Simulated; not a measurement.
Relaxation path of H4O3Si3 (drawn as O[SiH2]O[Si]1=[SiH]O1). Calculation: PBE0/def2-TZVP, restricted.

```xyz
10

Si    -1.7745     0.0873    -0.0105
Si     2.4814    -0.2845     0.3399
O      2.6114    -1.7314    -0.7019
Si     0.9718    -1.0653    -0.4551
O     -0.7416    -1.1059    -0.7383
O     -1.3487     1.6492    -0.5821
H     -1.6286     0.0386     1.4524
H     -3.1717    -0.1967    -0.3691
H      3.0984     0.7470     1.1869
H     -0.4979     1.8617    -0.1222
```
Charge 0, spin multiplicity 1.

Energy above the end point at the optimiser's evaluations (trial steps that it rejected included):

```
evaluation | kcal/mol
        1 | ############################## 109.48
        5 | ################## 64.35
        8 | ######## 28.60
       12 | #### 16.02
       16 | # 5.21
       19 |  1.10
       23 |  0.61
       27 |  0.57
       30 |  0.56
       34 |  0.56
       38 |  0.56
       42 |  0.56
       45 |  0.56
       49 |  0.55
       53 |  0.51
       56 |  0.26
       60 |  0.02
       64 |  0.00
       67 |  0.00
       71 |  0.00
```

Distances along the way (Å):

```
evaluation  Si2–Si4
----------  -------
1              1.88
15             2.86
29             3.04
43             3.04
57             3.03
71             3.04
```

Outcome: it rearranges (lost Si2–Si4); very flat minimum (lowest mode 13 cm⁻¹; its symmetry is not resolved) (C1). Another start of this set ends 38.1 kcal/mol lower at this level (bonds 1 H–O, 3 H–Si, 5 O–Si, 1 Si–Si; C1).
